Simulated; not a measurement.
The numbers below are computed, except where a source is named.
Q: The mean radii <r> (bohr) of the occupied orbitals of an atom or ion are listed with their occupations. Level of theory: scalar-relativistic Kohn-Sham, PBE, spin-unpolarised, spherical densities, point nucleus (a radial shooting solver on a logarithmic mesh with Libxc functionals).

orbital  occ.      <r>
1s          2  0.01341
2s          2  0.05592
2p          6  0.05217
3s          2   0.1375
3p          6   0.1394

Name the element and its charge.

A: Z = 93, neptunium, charge +75: Np75+ in [Ar]. The 1s radius gives Z: for a bare nucleus <r> = (2 gamma + 1)/(2Z) with gamma = sqrt(1 - (Z/c)^2), 0.01327 bohr for Z = 93, and screening makes it slightly larger (0.01341 here). The occupations add up to 18, and the charge is Z minus that.

Timing: the run behind this took 0.06 s (wall time) on one thread (processor not recorded).
